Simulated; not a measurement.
Rf4+, configuration [Rn] 5f14.

All-electron calculation, Dirac Kohn-Sham, LDA (Slater exchange, Perdew-Zunger correlation), spin-unpolarised, spherical densities, point nucleus. Program: a radial shooting solver on a logarithmic mesh with Libxc functionals.

Energy parts (eV):
total: -1054638.91
kinetic: 1414681.33
electron-nucleus: -2834587.43
Hartree: 381233.13
exchange-correlation: -15965.94

Orbitals (lengths in bohr, moments of r in powers of bohr; <r^-3> diverges for s and p1/2; r(90%) holds 90 % of the orbital's charge):
orbital  occ.  eigenvalue (eV)  <r^-3>  r(90%)
1s1/2       2        -157710.3       -  0.0211
2s1/2       2        -30972.42       -  0.0739
2p1/2       2        -29958.55       -  0.0632
2p3/2       4        -22755.69   55660  0.0792
3s1/2       2        -8138.499       -   0.180
3p1/2       2        -7682.673       -   0.172
3p3/2       4        -5970.278   14590   0.202
3d3/2       4        -5294.216    2630   0.179
3d5/2       6        -4976.927    1863   0.187
4s1/2       2        -2244.723       -   0.374
4p1/2       2        -2033.413       -   0.374
4p3/2       4        -1560.164    4114   0.430
4d3/2       4        -1239.373   715.1   0.429
4d5/2       6        -1157.759   490.1   0.445
4f5/2       6        -734.7155   129.6   0.433
4f7/2       8        -711.5194   119.0   0.440
5s1/2       2        -561.8558       -   0.739
5p1/2       2        -472.8484       -   0.765
5p3/2       4        -345.2321    1100   0.884
5d3/2       4        -218.3570   166.5   0.976
5d5/2       6        -199.8019   111.5    1.02
6s1/2       2        -116.1519       -    1.61
6p1/2       2         -88.4152       -    1.79
6p3/2       4         -67.0917   172.2    2.14
5f5/2       6         -57.6787   17.71    1.44
5f7/2       8         -54.6577   15.77    1.49

The highest occupied level is 5f7/2 at -54.658 eV. Summed over all electrons, <r^2> = 42.79 bohr^2, which gives a Langevin (diamagnetic) susceptibility term of -33.9 x 10^-6 cm^3/mol.

Time and hardware: the run behind this took 0.21 s of wall time on one thread (processor not recorded).
